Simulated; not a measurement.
**Four-centre ligand exchange**

Start structure (C$_{2}$H$_{17}$NSi$_{4}$Zn, closed shell), relaxed at PBE0-D4/def2-TZVP:

```
25
angstrom
Zn -1.3919 0.4998 -1.7642
C -3.1370 0.7045 -0.8780
C 0.1274 0.6777 -2.9965
H -1.4546 -1.4545 0.1861
N -0.5733 -1.1870 -0.2357
Si 0.6105 -0.4837 0.8773
Si 1.0133 -1.8318 2.7548
Si 2.6426 -0.2185 -0.2607
Si -0.1519 1.6109 1.5959
H -3.7378 -0.2052 -0.9885
H -3.7214 1.5291 -1.2934
H -3.0312 0.8927 0.1958
H -0.2043 0.9449 -4.0037
H 0.8122 1.4647 -2.6663
H 0.7071 -0.2472 -3.0771
H -0.2261 -1.9655 -0.7824
H 1.6356 -3.1228 2.3481
H -0.2613 -2.1339 3.4646
H 1.9313 -1.1329 3.6946
H 3.7351 -0.2592 0.7499
H 2.7225 1.0644 -1.0026
H 2.8302 -1.3522 -1.2079
H -0.3623 2.5252 0.4416
H 0.9025 2.1803 2.4792
H -1.4175 1.5003 2.3693
```

The step: Si₄NH₁₁ ([NH2][Si]([SiH3])([SiH3])[SiH3]) + C₂H₆Zn ([CH3][Zn][CH3]) → CH₁₃NSi₄Zn ([CH3][Zn][NH][Si]([SiH3])([SiH3])[SiH3]) + CH₄; bonds formed: Zn1–N5, C2–H4; bonds broken: Zn1–C2, H4–N5. Program: an electronic-structure code. Basis: def2-TZVPP and def2-QZVPP. Cores are frozen in the correlated methods. The 3s and 3p shells of Cu and Zn are frozen; filled d shells are correlated. Extrapolation: Hartree–Fock as exp(−7.88 √X), correlation as X^−2.97. Energies below are by CCSD(T) at an estimated basis limit (MP2 extrapolated from triple and quadruple zeta, plus CCSD(T) − MP2 in triple zeta).

Task: What are the electronic barrier and the energy of the step, from the start structure to the end structure? (To be estimated.)

Result: By the calculation: Barrier 1.346 eV; step energy -0.435 eV (downhill); reverse barrier, their difference, 1.781 eV. Barrier and step energy count from the start structure, the reverse barrier from the end structure.

The saddle point: One imaginary mode of 1513i cm⁻¹.
```csv
pair,start (Å),saddle (Å),end (Å)
Zn1–N5,2.42,2.06,1.84
C2–H4,2.94,1.44,1.09
Zn1–C2,1.97,2.22,3.45
H4–N5,1.01,1.32,3.05
```

Zero-point energy (harmonic, PBE0-D4): ZPE is 4.719 eV at the start and 4.575 eV at the saddle, so the barrier goes from 1.346 to 1.201 eV.

No T1 diagnostic of these runs exceeds 0.015.

The step is the kind of exchange with an N–H group that builds nitride films in atomic layer and chemical vapour deposition. Here a small cluster stands in for the surface site.

Labels in which every atom is bracketed show which atoms are joined, not bond orders.

For scale, one of the runs: CCSD(T)/def2-TZVPP, 563 basis functions, launched by `dft run in.yaml --threads 11 --pin off --events-out ev --progress --plain --max-ram 174080MiB --backend cuda --devices 0, --max-vram 75GiB`. Time: 44 s of wall clock on 11 CPU threads of an AMD EPYC 7R13 and one NVIDIA H100; the host was shared. Peak host memory: 1.6 GiB.
